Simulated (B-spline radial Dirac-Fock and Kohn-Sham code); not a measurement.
X-ray scattering factor of Ta⁵⁺

System: the Ta⁵⁺ ion, configuration [Xe] 4f14, inside a Watson sphere of charge -5 and radius 2 Å (a model of the Madelung potential; inside it an electron's potential energy is raised by 36.0 eV).

Level of theory: Dirac-Fock densities; a B-spline atomic structure program. f₀ is the Fourier transform of the spherical electron density, S the Waller-Hartree incoherent function, and s = sin θ/λ.

| s (Å⁻¹) | f₀ | S |
| --- | --- | --- |
| 0 | 68.000 | 0.000 |
| 0.05 | 67.523 | 0.488 |
| 0.1 | 66.143 | 1.837 |
| 0.15 | 63.998 | 3.762 |
| 0.2 | 61.284 | 5.951 |
| 0.25 | 58.219 | 8.183 |
| 0.3 | 55.000 | 10.354 |
| 0.35 | 51.787 | 12.439 |
| 0.4 | 48.692 | 14.434 |
| 0.45 | 45.776 | 16.335 |
| 0.5 | 43.066 | 18.130 |
| 0.6 | 38.256 | 21.384 |
| 0.7 | 34.155 | 24.247 |
| 0.8 | 30.629 | 26.834 |
| 0.9 | 27.594 | 29.223 |
| 1 | 25.001 | 31.448 |
| 1.1 | 22.815 | 33.531 |
| 1.2 | 20.995 | 35.491 |
| 1.4 | 18.256 | 39.100 |
| 1.6 | 16.356 | 42.296 |
| 1.8 | 14.914 | 45.046 |
| 2 | 13.675 | 47.355 |
| 2.5 | 10.850 | 51.620 |
| 3 | 8.450 | 54.569 |
| 3.5 | 6.746 | 56.801 |
| 4 | 5.684 | 58.568 |
| 5 | 4.573 | 61.164 |
| 6 | 3.819 | 62.937 |

f₀ starts at the number of electrons, 68, and has fallen to half at s ≈ 0.70 Å⁻¹. The sum of ⟨r²⟩ over the electrons is 26.11 bohr².

Values without a named source are computed, but for edge energies of neutral atoms, which are taken from tables.
